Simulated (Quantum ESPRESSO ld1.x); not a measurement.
ld1.x (Quantum ESPRESSO 7.5) input

```
 &input
    zed=91.0,
    iswitch=1,
    rel=2,
    dft='RXC-VWN',
    config='[Rn] 5f2 6d0.75 7d0.25',
    rel_dist='average',
    verbosity='high',
    lsmall=.true.,
    prefix='ld1',
    max_out_wfc=37,
    file_charge='ld1.rho',
 /
```

Command: `OMP_NUM_THREADS=1 ld1.x < ld1.in > ld1.out`

It prints (banner and zero overlaps left out):

```
     Program LD1 v.7.5 starts

     --------------------------- All-electron run ----------------------------

     dirac relativistic calculation

     atomic number is 91.00
     dft =RXC-VWN   lsd =0 sic =0 latt =0  beta=0.20 tr2=1.0E-14
     Exchange-correlation= RXC-VWN
                           (   3   2   0   0   0   0   0)
     mesh =2141 r(mesh) = 100.39782 a.u. xmin = -8.00 dx = 0.00800
     1 Ry =  13.60569312 eV, c = 137.03599908

     n l j   nl                  e(Ry)          e(Ha)          e(eV)
     Spin orbit split results
     1 0 0.5 1S 1( 2.00)   -8226.560072297   -4113.280036148-111928.0518015
     2 0 0.5 2S 1( 2.00)   -1532.281888337    -766.140944169 -20847.7571506
     2 1 0.5 2P 1( 2.00)   -1477.311963198    -738.655981599 -20099.8532182
     2 1 1.5 2P 1( 4.00)   -1214.839862313    -607.419931156 -16528.7383602
     3 0 0.5 3S 1( 2.00)    -386.325456052    -193.162728026  -5256.2256006
     3 1 0.5 3P 1( 2.00)    -361.354133289    -180.677066645  -4916.4734463
     3 1 1.5 3P 1( 4.00)    -300.972892389    -150.486446195  -4094.9448122
     4 0 0.5 4S 1( 2.00)     -98.401310302     -49.200655151  -1338.8180309
     4 1 0.5 4P 1( 2.00)     -87.186084467     -43.593042233  -1186.2271099
     4 1 1.5 4P 1( 4.00)     -71.503413177     -35.751706588   -972.8534969
     3 2 1.5 3D 1( 4.00)    -261.344399695    -130.672199848  -3555.7717017
     3 2 2.5 3D 1( 6.00)    -248.947575355    -124.473787678  -3387.1043140
     5 0 0.5 5S 1( 2.00)     -22.487904129     -11.243952065   -305.9635226
     5 1 0.5 5P 1( 2.00)     -18.165025578      -9.082512789   -247.1477636
     5 1 1.5 5P 1( 4.00)     -14.488014397      -7.244007199   -197.1194779
     4 2 1.5 4D 1( 4.00)     -53.585926600     -26.792963300   -729.0736730
     4 2 2.5 4D 1( 6.00)     -50.677093518     -25.338546759   -689.4969828
     6 0 0.5 6S 1( 2.00)      -4.369484736      -2.184742368    -59.4498684
     5 2 1.5 5D 1( 4.00)      -8.169522838      -4.084761419   -111.1520207
     5 2 2.5 5D 1( 6.00)      -7.624980295      -3.812490148   -103.7431420
     4 3 2.5 4F 1( 6.00)     -27.034073113     -13.517036557   -367.8173026
     4 3 3.5 4F 1( 8.00)     -26.280756767     -13.140378383   -357.5679116
     6 1 0.5 6P 1( 2.00)      -3.127290289      -1.563645145    -42.5489520
     6 1 1.5 6P 1( 4.00)      -2.519072388      -1.259536194    -34.2737259
     5 3 2.5 5F 1( 0.86)      -1.235679845      -0.617839923    -16.8122808
     5 3 3.5 5F 1( 1.14)      -1.181580046      -0.590790023    -16.0762155
     6 2 1.5 6D 1( 0.30)      -1.135885995      -0.567942997    -15.4545163
     6 2 2.5 6D 1( 0.45)      -1.086774651      -0.543387326    -14.7863224
     7 2 1.5 7D 1( 0.10)      -0.463771690      -0.231885845     -6.3099353
     7 2 2.5 7D 1( 0.15)      -0.454587784      -0.227293892     -6.1849819
     Averaged results
     1 0     1S 1( 2.00)   -8226.560072297   -4113.280036148-111928.0518015
     2 0     2S 1( 2.00)   -1532.281888337    -766.140944169 -20847.7571506
     2 1     2P 1( 6.00)   -1302.330562608    -651.165281304 -17719.1099795
     3 0     3S 1( 2.00)    -386.325456052    -193.162728026  -5256.2256006
     3 1     3P 1( 6.00)    -321.099972689    -160.549986345  -4368.7876902
     4 0     4S 1( 2.00)     -98.401310302     -49.200655151  -1338.8180309
     4 1     4P 1( 6.00)     -76.730970274     -38.365485137  -1043.9780346
     3 2     3D 1(10.00)    -253.906305091    -126.953152546  -3454.5712691
     5 0     5S 1( 2.00)     -22.487904129     -11.243952065   -305.9635226
     5 1     5P 1( 6.00)     -15.713684791      -7.856842395   -213.7955731
     4 2     4D 1(10.00)     -51.840626751     -25.920313375   -705.3276589
     6 0     6S 1( 2.00)      -4.369484736      -2.184742368    -59.4498684
     5 2     5D 1(10.00)      -7.842797312      -3.921398656   -106.7066935
     4 3     4F 1(14.00)     -26.603606630     -13.301803315   -361.9605078
     6 1     6P 1( 6.00)      -2.721811689      -1.360905844    -37.0321346
     5 3     5F 1( 2.00)      -1.204765674      -0.602382837    -16.3916721
     6 2     6D 1( 0.75)      -1.106419188      -0.553209594    -15.0535999
     7 2     7D 1( 0.25)      -0.458261346      -0.229130673     -6.2349632

     final scf error:  3.6E-15 reached in  39 iterations

     Etot =  -54445.060150 Ry,  -27222.530075 Ha, -740762.780459 eV

     Ekin =   66106.273454 Ry,   33053.136727 Ha,  899421.670123 eV
     Encl = -140054.599476 Ry,  -70027.299738 Ha,-1905539.900930 eV
     Eh   =   20281.563517 Ry,   10140.781759 Ha,  275944.729269 eV
     Exc  =    -778.297645 Ry,    -389.148823 Ha,  -10589.278921 eV

     normalization and overlap integrals

     s(1S/1S) =  1.000000  <r> =   0.0139  <r2> =    0.0003  r(max) =   0.0083
     LC norm =  0.87654364 + SC norm =  0.12345636 =  1.00000000
     s(2S/2S) =  1.000000  <r> =   0.0577  <r2> =    0.0040  r(max) =   0.0494
     LC norm =  0.97095818 + SC norm =  0.02904182 =  1.00000000
     s(2P/2P) =  1.000000  <r> =   0.0468  <r2> =    0.0028  r(max) =   0.0362
     LC norm =  0.97087139 + SC norm =  0.02912861 =  1.00000000
     s(2P/2P) =  1.000000  <r> =   0.0569  <r2> =    0.0039  r(max) =   0.0442
     LC norm =  0.97522878 + SC norm =  0.02477122 =  1.00000000
     s(3S/3S) =  1.000000  <r> =   0.1501  <r2> =    0.0260  r(max) =   0.1399
     LC norm =  0.99004286 + SC norm =  0.00995714 =  1.00000000
     s(3P/3P) =  1.000000  <r> =   0.1411  <r2> =    0.0233  r(max) =   0.1291
     LC norm =  0.99009319 + SC norm =  0.00990681 =  1.00000000
     s(3P/3P) =  1.000000  <r> =   0.1592  <r2> =    0.0295  r(max) =   0.1468
     LC norm =  0.99138015 + SC norm =  0.00861985 =  1.00000000
     s(4S/4S) =  1.000000  <r> =   0.3268  <r2> =    0.1207  r(max) =   0.3113
     LC norm =  0.99640038 + SC norm =  0.00359962 =  1.00000000
     s(4P/4P) =  1.000000  <r> =   0.3252  <r2> =    0.1205  r(max) =   0.3064
     LC norm =  0.99650110 + SC norm =  0.00349890 =  1.00000000
     s(4P/4P) =  1.000000  <r> =   0.3615  <r2> =    0.1485  r(max) =   0.3400
     LC norm =  0.99700324 + SC norm =  0.00299676 =  1.00000000
     s(3D/3D) =  1.000000  <r> =   0.1373  <r2> =    0.0221  r(max) =   0.1136
     LC norm =  0.99147442 + SC norm =  0.00852558 =  1.00000000
     s(3D/3D) =  1.000000  <r> =   0.1426  <r2> =    0.0237  r(max) =   0.1173
     LC norm =  0.99179940 + SC norm =  0.00820060 =  1.00000000
     s(5S/5S) =  1.000000  <r> =   0.6840  <r2> =    0.5232  r(max) =   0.6500
     LC norm =  0.99885368 + SC norm =  0.00114632 =  1.00000000
     s(5P/5P) =  1.000000  <r> =   0.7128  <r2> =    0.5708  r(max) =   0.6657
     LC norm =  0.99894736 + SC norm =  0.00105264 =  1.00000000
     s(5P/5P) =  1.000000  <r> =   0.7922  <r2> =    0.7047  r(max) =   0.7387
     LC norm =  0.99911789 + SC norm =  0.00088211 =  1.00000000
     s(4D/4D) =  1.000000  <r> =   0.3585  <r2> =    0.1481  r(max) =   0.3293
     LC norm =  0.99720462 + SC norm =  0.00279538 =  1.00000000
     s(4D/4D) =  1.000000  <r> =   0.3694  <r2> =    0.1571  r(max) =   0.3400
     LC norm =  0.99732699 + SC norm =  0.00267301 =  1.00000000
     s(6S/6S) =  1.000000  <r> =   1.5118  <r2> =    2.5518  r(max) =   1.3898
     LC norm =  0.99972273 + SC norm =  0.00027727 =  1.00000000
     s(5D/5D) =  1.000000  <r> =   0.8921  <r2> =    0.9045  r(max) =   0.8002
     LC norm =  0.99930685 + SC norm =  0.00069315 =  1.00000000
     s(5D/5D) =  1.000000  <r> =   0.9207  <r2> =    0.9635  r(max) =   0.8262
     LC norm =  0.99934439 + SC norm =  0.00065561 =  1.00000000
     s(4F/4F) =  1.000000  <r> =   0.3598  <r2> =    0.1519  r(max) =   0.2897
     LC norm =  0.99766436 + SC norm =  0.00233564 =  1.00000000
     s(4F/4F) =  1.000000  <r> =   0.3652  <r2> =    0.1564  r(max) =   0.2920
     LC norm =  0.99771429 + SC norm =  0.00228571 =  1.00000000
     s(6P/6P) =  1.000000  <r> =   1.6892  <r2> =    3.2024  r(max) =   1.5176
     LC norm =  0.99977882 + SC norm =  0.00022118 =  1.00000000
     s(6P/6P) =  1.000000  <r> =   1.9137  <r2> =    4.1093  r(max) =   1.7111
     LC norm =  0.99982700 + SC norm =  0.00017300 =  1.00000000
     s(5F/5F) =  1.000000  <r> =   1.5077  <r2> =    2.7968  r(max) =   1.1020
     LC norm =  0.99972816 + SC norm =  0.00027184 =  1.00000000
     s(5F/5F) =  1.000000  <r> =   1.5491  <r2> =    2.9599  r(max) =   1.1198
     LC norm =  0.99974072 + SC norm =  0.00025928 =  1.00000000
     s(6D/6D) =  1.000000  <r> =   2.7084  <r2> =    8.3650  r(max) =   2.2822
     LC norm =  0.99991634 + SC norm =  0.00008366 =  1.00000000
     s(6D/6D) =  1.000000  <r> =   2.8086  <r2> =    8.9911  r(max) =   2.3753
     LC norm =  0.99992227 + SC norm =  0.00007773 =  1.00000000
     s(7D/7D) =  1.000000  <r> =   6.7016  <r2> =   49.9758  r(max) =   6.3544
     LC norm =  0.99998194 + SC norm =  0.00001806 =  1.00000000
     s(7D/7D) =  1.000000  <r> =   6.8354  <r2> =   51.9890  r(max) =   6.5087
     LC norm =  0.99998241 + SC norm =  0.00001759 =  1.00000000

     LC charge = 88.27752981 + SC charge =  0.72247019 = 89.00000000

     ------------------------ End of All-electron run ------------------------
```

Run on one thread of a shared host, so times are rough (Intel(R) Xeon(R) Processor @ 2.60GHz): 0.87 s of CPU time, 1.3 s wall, 39 iterations on 2141 mesh points.
